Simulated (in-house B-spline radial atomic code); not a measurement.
The outermost shell (largest non-relativistic mean radius) with and without relativity; Dirac values are averaged over j. Computed with a radial B-spline atomic code at the basis-set limit: non-relativistic Hartree-Fock and Dirac-Hartree-Fock, averages of the configuration (point nuclei without relativity, finite nuclei with it).

For ions that NIST doesn't list, the configuration is carried over from the isoelectronic series.

| ion | configuration | outermost shell | radius non-relativistic (bohr) | radius Dirac (bohr) | radius change (%) | level non-relativistic (eV) | level Dirac (eV) | spin-orbit splitting (eV) |
| --- | --- | --- | --- | --- | --- | --- | --- | --- |
| Si5+ | [He] 2s2 2p5 | 2s | 0.54688 | 0.54508 | -0.32909 | -255.825 | -256.7 | - |
| Ni5+ | [Ar] 3d5 | ? | ? | ? | ? | ? | ? | ? |
| As5+ | [Ar] 3d10 | ? | ? | ? | ? | ? | ? | ? |
| Rb5+ | [Ar] 3d10 4s2 4p2 | 4p | 1.4882 | 1.4799 | -0.56058 | -81.685 | -81.995 | 1.243 |
| Zr5+ | [Ar] 3d10 4s2 4p5 | 4p | 1.2954 | 1.2869 | -0.65956 | -96.778 | -97.216 | 2.106 |
| In5+ | [Kr] 4d8 | 4d | 1.0656 | 1.0715 | 0.55311 | -94.105 | -93.098 | 1.0446 |
| Pr5+ | [Kr] 4d10 5s2 5p6 | 5p | 1.5763 | 1.554 | -1.4124 | -82.539 | -83.427 | 4.0652 |
| Bi5+ | [Xe] 4f14 5d10 | 5d | 1.1768 | 1.1864 | 0.82029 | -91.394 | -89.333 | 3.3084 |
| Po5+ | [Xe] 4f14 5d10 6s1 | 6s | 2.0656 | 1.8661 | -9.6574 | -62.177 | -69.417 | - |
| Am5+ | [Rn] 5f4 | ? | ? | ? | ? | ? | ? | ? |
| Bh5+ | [Rn] 5f14 6d2 | 6d | 1.7203 | 1.7571 | 2.1381 | -62.408 | -59.768 | 2.1419 |
| Ts5+ | [Rn] 5f14 6d10 7s2 | 7s | 2.2381 | 1.7676 | -21.022 | -57.989 | -76.443 | - |

(1) Fill in the row of Ni5+.

(2) Fill in the row of As5+.

(3) Fill in the row of Am5+.

## Answers

(1) outermost shell: 3d; radius non-relativistic (bohr): 0.78861; radius Dirac (bohr): 0.79094; radius change (%): 0.29525; level non-relativistic (eV): -106.153; level Dirac (eV): -105.62; spin-orbit splitting (eV): 0.31868.

(2) outermost shell: 3d; radius non-relativistic (bohr): 0.65433; radius Dirac (bohr): 0.65638; radius change (%): 0.31345; level non-relativistic (eV): -124.043; level Dirac (eV): -123.26; spin-orbit splitting (eV): 0.80646.

(3) outermost shell: 6p; radius non-relativistic (bohr): 1.6648; radius Dirac (bohr): 1.5809; radius change (%): -5.0444; level non-relativistic (eV): -79.477; level Dirac (eV): -83.799; spin-orbit splitting (eV): 14.132.

Timing: 24 timed runs behind this needed 0.03 to 1.9 s of wall time each (median 0.44 s), on one thread (processor not recorded).
